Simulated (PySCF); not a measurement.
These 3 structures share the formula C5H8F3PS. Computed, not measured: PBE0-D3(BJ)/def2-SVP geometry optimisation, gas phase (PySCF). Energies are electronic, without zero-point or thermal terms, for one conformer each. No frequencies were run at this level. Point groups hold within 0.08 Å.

Question: Order them by energy at this level, lowest first, and give relative energies in kcal/mol.
A. `[CH3:1][CH2:2][CH2:3][P@H:4](=[S:5])[C:6]([F:7])=[C:8]([F:9])[F:10]` with C1–C2–C3–P4 -64°, C2–C3–P4–S5 -44°, C3–P4–C6–F7 49°
B. `[CH3:1]/[CH:2]=[CH:3]/[P@@:4]([CH3:5])(=[S:6])[C:7]([F:8])([F:9])[F:10]` with C2–C3–P4–C5 -131°
C. `[CH3:1][S:2][CH2:3][P:4]([CH3:5])[C:6]([F:7])=[C:8]([F:9])[F:10]` with C1–S2–C3–P4 -177°, S2–C3–P4–C5 54°, C3–P4–C6–F7 129°

Answer: B (0.0), A (28.5), C (43.3).

```json
{"SMILES": "C/C=C/[P@@](C)(=S)C(F)(F)F", "E (Eh)": "-1233.06948", "E rel (kcal/mol)": "0.0", "dipole (D)": "4.31", "point group": "C1", "A, B, C (MHz)": "1197, 730.8, 615.2"}
{"SMILES": "CCC[P@H](=S)C(F)=C(F)F", "E (Eh)": "-1233.02407", "E rel (kcal/mol)": "28.5", "dipole (D)": "3.76", "point group": "C1", "A, B, C (MHz)": "1515, 521.4, 496.3"}
{"SMILES": "CSCP(C)C(F)=C(F)F", "E (Eh)": "-1233.00050", "E rel (kcal/mol)": "43.3", "dipole (D)": "2.69", "point group": "C1", "A, B, C (MHz)": "1136, 738.1, 564.1"}
```

How do the relative energies change in single points at PBE0/pcSseg-1 (no added dispersion term) on the same geometries?

```
                    SMILES  PBE0-D3(BJ)/def2-SVP (kcal/mol)  PBE0/pcSseg-1 (kcal/mol)  shift
C/C=C/[P@@](C)(=S)C(F)(F)F                              0.0                       0.0    0.0
    CCC[P@H](=S)C(F)=C(F)F                             28.5                      29.8   +1.3
         CSCP(C)C(F)=C(F)F                             43.3                      45.0   +1.7
```

Each column counts from its own lowest isomer. The order is unchanged; the largest shift is 1.7 kcal/mol.

Wall times with 18 atoms in the input: PBE0/pcSseg-1 NMR shielding (3 runs), 46 to 87 s each; PBE0-D3(BJ)/def2-SVP geometry optimisation (3 runs), 4.1 to 7.2 min each. They ran on one thread of Arm Neoverse N1 or Arm Neoverse V2. The times give a sense of scale, and aren't a controlled comparison. The hosts were shared with other jobs, which can slow a run.
